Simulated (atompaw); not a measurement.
# Building the PAW (atompaw) potential for neptunium (Np) (PBE, scalar-relativistic).

| Property | Result |
| --- | --- |
| Element | neptunium |
| Generator | atompaw 4.2.0.5 |
| Type | PAW |
| Functional | PBE |
| Relativity | scalar-relativistic |
| Frozen core | [Xe] 4f14 5d10 |
| Valence charge | 15 |
| Reference configuration | 5f4 6s2 6p6 6d1 7s1 7p1 |
| Partial waves | 6s (bound): rc 2.50 bohr; 7s (bound): rc 3.00 bohr; 6p (bound): rc 3.00 bohr; 7p (bound): rc 3.00 bohr; 6d (bound): rc 3.00 bohr; 6d channel at 1.75 Ry: rc 2.95 bohr; 5f (bound): rc 3.00 bohr; 5f channel at 0.05 Ry: rc 1.75 bohr |
| Local potential | troulliermartins scheme with l = 4 at 0 Ry, radius 2.45 bohr |
| Core correction | smooth core density matched at 2.95 bohr |
| Augmentation charge | sinc compensation charge, radius 2.20 bohr; PAW radius 3.00 bohr; waves and projectors: custom polynom2 7 10 vanderbiltortho |

All-electron outer shells of the reference configuration (PBE, scalar-relativistic, ld1.x):

```json
{"shell": "5p", "level (eV)": "-218.79", "outermost node (bohr)": "0.40", "outermost maximum (bohr)": "0.69"}
{"shell": "5d", "level (eV)": "-106.09", "outermost node (bohr)": "0.42", "outermost maximum (bohr)": "0.78"}
{"shell": "6s", "level (eV)": "-51.41", "outermost node (bohr)": "0.76", "outermost maximum (bohr)": "1.32"}
{"shell": "6p", "level (eV)": "-25.44", "outermost node (bohr)": "0.87", "outermost maximum (bohr)": "1.58"}
{"shell": "5f", "level (eV)": "-5.70", "outermost node (bohr)": "0.43", "outermost maximum (bohr)": "1.02"}
{"shell": "7s", "level (eV)": "-5.18", "outermost node (bohr)": "1.71", "outermost maximum (bohr)": "3.38"}
{"shell": "6d", "level (eV)": "-3.37", "outermost node (bohr)": "1.05", "outermost maximum (bohr)": "2.32"}
{"shell": "7p", "level (eV)": "-1.80", "outermost node (bohr)": "2.16", "outermost maximum (bohr)": "4.79"}
```

Problem. Estimate the cutoffs (Ry, on a coarse ladder) from which the occupation-weighted sum of valence levels, in a spherical-Bessel basis at the reference potential, stays within 10 and 1 mRy of its value at 400 Ry.

Solution. 25 Ry and 55 Ry.

Problem. Does the potential have ghost states?

Solution. No extra level below or beside the all-electron valence levels (s, p, d, f tested). The logarithmic derivative shows an extra or strongly shifted pseudo pole above the reference energy (s near 0.35 Ry).

Problem. Is the overlap operator S = 1 + Σ q|β⟩⟨β| positive definite (Bessel basis up to 400 Ry)?

Solution. Yes: its lowest eigenvalue is 0.49 (s channel).

Cost: the atompaw run behind this took 12 s on one thread (processor not recorded).
